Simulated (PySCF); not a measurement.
C3H6BNO, SMILES CB1CN=CO1.

Geometry: ωB97X-D3(BJ)/def2-SVP. This is a generated structure with no PubChem entry under its InChIKey; it may be hypothetical. The values are those of a single conformer.

Two levels are set side by side: PBE/def2-TZVP (PySCF) and ωB97X/def2-TZVP (PySCF). Same geometry, gas phase. Differences are taken from unrounded values.

```tsv
quantity	PBE
orbital gap (eV)	4.75
highest occupied level (eV)	-6.21
lowest empty level (eV)	-1.46
dipole moment (D)	1.52
mean polarisability (bohr³)	57.2
```

Task: These are the PBE values. What does ωB97X give? (An estimate is asked for; the answer gives what the named calculation found.)

Result: 
```json
[
 {"quantity": "orbital gap (eV)", "ωB97X": "12.07", "PBE minus ωB97X": "-7.32"},
 {"quantity": "highest occupied level (eV)", "ωB97X": "-10.18", "PBE minus ωB97X": "3.97"},
 {"quantity": "lowest empty level (eV)", "ωB97X": "1.89", "PBE minus ωB97X": "-3.35"},
 {"quantity": "dipole moment (D)", "ωB97X": "1.61", "PBE minus ωB97X": "-0.08"},
 {"quantity": "mean polarisability (bohr³)", "ωB97X": "54.5", "PBE minus ωB97X": "2.7"}
]
```

PBE's occupied levels lie high since its potential decays too fast outside the molecule; exact exchange lowers them and widens the gap. Loosely held outer electrons make PBE densities more polarisable. Differences between two approximate levels are no errors against the true value.

Rough cost on one machine, each run with all the roots and properties that it gave: ωB97X against PBE within a factor of 2.
